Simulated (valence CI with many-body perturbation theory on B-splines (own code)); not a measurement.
**Missing levels of Es94+**

Calculated by relativistic CI+MBPT: three valence electrons over a frozen Dirac-Fock core [He], radial functions for each j: 11 s, 11 p, 10 d, 8 f, 5 g, 2 h, with the one-electron correlation potential Σ1 (screened to all orders), the two-electron term Σ2, the three-electron term Σ3, Breit, model QED; selected single and double excitations, second order for the rest, scaled by the run's own slope (own B-spline code, finite nucleus).

The last digits are not significant, and no measured levels were compared; by estimate large intervals hold to a few tenths of a per cent, small ones and those within an open d or f shell to about a per cent.

```tsv
Level	E (eV)
(2s^2 2p1/2) J=1/2	0
(2s 2p1/2^2) J=1/2	?
(2s^2 2p3/2) J=3/2	5901
(2s 2p1/2 2p3/2) J=3/2 [a]	6227
(2s 2p1/2 2p3/2) J=5/2	6268
(2s 2p1/2 2p3/2) J=3/2 [b]	6388
(2s 2p1/2 2p3/2) J=1/2	?
(2p1/2^2 2p3/2) J=3/2	?
(2s 2p3/2^2) J=5/2	12148
(2s 2p3/2^2) J=1/2	?
(2s 2p3/2^2) J=3/2	12317
(2p1/2 2p3/2^2) J=3/2	12678
(2p1/2 2p3/2^2) J=5/2	12696
(2p1/2 2p3/2^2) J=1/2	12790
(2p3/2^3) J=3/2	18653
(2s^2 3s) J=1/2	21851
(2s^2 3p1/2) J=1/2	?
(2s 2p1/2 3s) J=1/2 [a]	22159
(2s 2p1/2 3s) J=3/2	?
(2s 2p1/2 3s) J=1/2 [b]	22249
```

Levels are named by their leading jj configuration (3d3/2^4 stands for four electrons in 3d with j = 3/2), which in mixed levels can hold well under half, so a name can repeat and another be missing. Letters in brackets count levels of one name in rising energy.

Question: The levels stand in rising order. What does the calculation give for the missing energies?

Answer: (2s 2p1/2^2) J=1/2 463; (2s 2p1/2 2p3/2) J=1/2 6390; (2p1/2^2 2p3/2) J=3/2 6858; (2s 2p3/2^2) J=1/2 12316; (2s^2 3p1/2) J=1/2 21996; (2s 2p1/2 3s) J=3/2 22193.

Run time: a run of the calculation behind this took 1.7 min of wall time on one thread of Arm Neoverse V2. The host was shared with other jobs.
